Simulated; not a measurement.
Input:

Input:
```yaml
crystal:
  periodic: [false, false, false]
  atoms:
    - {symbol: B, position_ang: [-0.00000000, -0.00000000, -0.73134743]}
    - {symbol: O, position_ang: [0.00000000, 0.00000000, 0.45709214]}
basis:
  gaussian:
    orbitals: def2-TZVPD
hamiltonian:
  xc: {name: PBE-QIDH}
total_charge: 1
magnetization: {spin_polarized: false}
correlation: {electrons: outside_noble_gas}
```

### Question
Predict the final energy.

### Answer
-99.44733 Eh (PBE-QIDH/def2-TZVPD). The basis has 77 functions.
